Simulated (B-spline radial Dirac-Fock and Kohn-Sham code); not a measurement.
# Ionisation of each subshell: Tl²⁺

System: the Tl²⁺ ion, 1s2 2s2 2p6 3s2 3p6 3d10 4s2 4p6 4d10 4f14 5s2 5p6 5d10 6s1, inside a Watson sphere of charge -2 and radius 2.4 Å (a model of the Madelung potential; inside it an electron's potential energy is raised by 12.0 eV); nuclear rms radius 5.4759 fm (A = 205).

Input of the calculation (task.json; shells as n, l, electrons):

```json
{"items": [{
  "Z": 81,
  "q": 2,
  "cfg": [[1, 0, 2], [2, 0, 2], [2, 1, 6], [3, 0, 2], [3, 1, 6], [3, 2, 10], [4, 0, 2], [4, 1, 6], [4, 2, 10], [4, 3, 14], [5, 0, 2], [5, 1, 6], [5, 2, 10], [6, 0, 1]],
  "A": 205,
  "rrms": 5.4759,
  "watson": [-2, 2.4],
  "do": ["binding"]
}]}
```

Command: `python xray_run.py task.json out`

Model: relaxed Dirac-Fock hole states (ΔSCF) with Breit and QED corrections and a finite nucleus. Program: a radial B-spline solver. No correlation. Energies are counted from the vacuum level. Subshells whose hole state is unreliable or did not converge are left out.

All terms are in eV, carry their sign (relaxation lowers the binding energy) and add up to the binding energy; ⟨r⟩ is the mean radius of the orbital in the initial state.

| subshell | −ε (Koopmans) | relaxation | Gaunt | retardation | QED | binding energy | ⟨r⟩ (bohr) |
| --- | --- | --- | --- | --- | --- | --- | --- |
| 1s | 86107.5 | -94.56 | -341.94 | 32.01 | -163.77 | 85539.2 | 0.016 |
| 2s | 15484.7 | -56.86 | -38.85 | 2.84 | -25.08 | 15366.8 | 0.068 |
| 2p1/2 | 14834.6 | -61.82 | -66.50 | 6.89 | -0.66 | 14712.5 | 0.056 |
| 2p3/2 | 12765.6 | -57.76 | -44.47 | 9.86 | -2.79 | 12670.4 | 0.065 |
| 3s | 3770.7 | -32.00 | -7.16 | 0.48 | -5.86 | 3726.2 | 0.177 |
| 3p1/2 | 3479.3 | -33.24 | -12.57 | 1.12 | -0.31 | 3434.3 | 0.167 |
| 3p3/2 | 3013.3 | -31.01 | -8.02 | 1.89 | -0.72 | 2975.5 | 0.183 |
| 3d3/2 | 2538.6 | -34.17 | -5.49 | 0.50 | 0.44 | 2499.9 | 0.160 |
| 3d5/2 | 2440.0 | -33.39 | -3.74 | 0.55 | 0.18 | 2403.6 | 0.164 |
| 4s | 884.4 | -13.78 | -1.47 | 0.10 | -1.47 | 867.8 | 0.391 |
| 4p1/2 | 757.9 | -13.70 | -2.67 | 0.23 | -0.05 | 741.7 | 0.393 |
| 4p3/2 | 643.2 | -12.41 | -1.52 | 0.42 | -0.15 | 629.5 | 0.426 |
| 4d3/2 | 436.8 | -12.28 | -0.73 | 0.06 | 0.11 | 424.0 | 0.432 |
| 4d5/2 | 415.2 | -11.87 | -0.35 | 0.07 | 0.06 | 403.1 | 0.443 |
| 4f5/2 | 147.0 | -11.74 | 0.21 | -0.07 | 0.09 | 135.4 | 0.462 |
| 4f7/2 | 142.2 | -11.52 | 0.37 | -0.06 | 0.07 | 131.0 | 0.469 |
| 5p1/2 | 114.2 | -3.37 | -0.40 | 0.03 | 0.00 | 110.4 | 0.955 |
| 5p3/2 | 93.30 | -2.78 | -0.19 | 0.06 | -0.02 | 90.38 | 1.043 |
| 5d3/2 | 29.93 | -1.83 | -0.02 | 0.00 | 0.02 | 28.10 | 1.319 |
| 5d5/2 | 27.52 | -1.66 | 0.02 | 0.00 | 0.01 | 25.90 | 1.368 |
| 6s | 16.43 | -0.24 | -0.03 | 0.00 | -0.04 | 16.13 | 2.348 |

For the deepest level, K (1s), the Breit terms make up -0.362 % of the binding energy, QED -0.191 % and orbital relaxation -0.111 %.
